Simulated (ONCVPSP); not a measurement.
Pseudopotentials across the periodic table

Generated with ld1.x 7.5 (TM, RRKJ, ultrasoft, PAW), atompaw 4.2 or ONCVPSP 4.0.1. The cutoff is in Ry: for ld1.x and atompaw files where the sum of valence levels is converged to 10 mRy in a Bessel basis, for ONCV files where the hardest occupied wave has 1 mHa per electron of residual kinetic energy. The error is the largest all-electron minus pseudo excitation energy over each file’s own four to seven test configurations (ionisations up to +4, promotions, holes and added fractions of an electron), all of which were solved. The labels leave out finer settings (local radius, basis sizes, second energies), which also bear on the numbers. Spin-polarised tests are not counted. The rows are a selection from randomly drawn settings: files with unsolved tests, undetermined cutoffs or missed reference levels are left out.

A true bound ghost makes a file unfit for plane-wave use even where its test errors are small: the radial tests pick states by their node count and pass the ghost by.

```tsv
element	potential	cutoff (Ry)	largest error (meV)	bound ghosts
Be	ONCV, LDA (Perdew-Zunger), scalar-relativistic, rc 2.02/1.96/2.02 (spd), local smoothed, core correction yes, reference 2s2, qcut 4.8/4.3/5.5, projectors 1/2/2	12	+12	none
Kr	ONCV, PBE, scalar-relativistic, rc 1.45/1.20/1.20 (spd), local smoothed, core correction no, reference 4s2 4p6, qcut 5.5/8/7.8, projectors 1/2/3	61	-36	p, d
Te	ONCV, PBE, scalar-relativistic, rc 1.40/1.30/1.20 (spd), local d, core correction yes, reference 4s2 4p6 4d10 5s2 5p2, qcut 8/12.9/11.1, projectors 2/2/0	114	-6.2	none
Ho	ONCV, PBE, non-relativistic, rc 2.35/2.50/2.35/2.70 (spdf), local d, core correction yes, reference 5s2 5p6 5d1 6s2, qcut 5.8/5.8/6.3/3.8, projectors 2/2/0/1	20	-161	none
```

Question: Fill in the row for At: ONCV, PBE, scalar-relativistic, rc 1.30/1.35/1.15 (spd), local smoothed, core correction yes, reference 5s2 5p6 5d10 6s2 6p2, qcut 8/10.4/7.5, projectors 2/2/2.

Answer: cutoff 87 Ry, largest error -561 meV, bound ghosts: none.

Question: Fill in the row for Mo: ONCV, PBE, scalar-relativistic, rc 2.10/1.50/1.95 (spd), local smoothed, core correction yes, reference 4s2 4p6 4d5 5s1, qcut 6.6/7.6/9.3, projectors 2/3/2.

Answer: cutoff 43 Ry, largest error -33 meV, bound ghosts: none.

Question: Fill in the row for Fr: ONCV, PBE, scalar-relativistic, rc 3.00/3.25/3.05 (spd), local smoothed, core correction yes, reference 6s2 6p6 7s0.5 7p0.5, qcut 4/4.8/3.1, projectors 2/2/3.

Answer: cutoff 10 Ry, largest error -1.5 meV, bound ghosts: none.

Cost: 7 timed runs behind this took 2 to 8.9 s of wall time each (median 5.3 s), on one thread (processor not recorded).
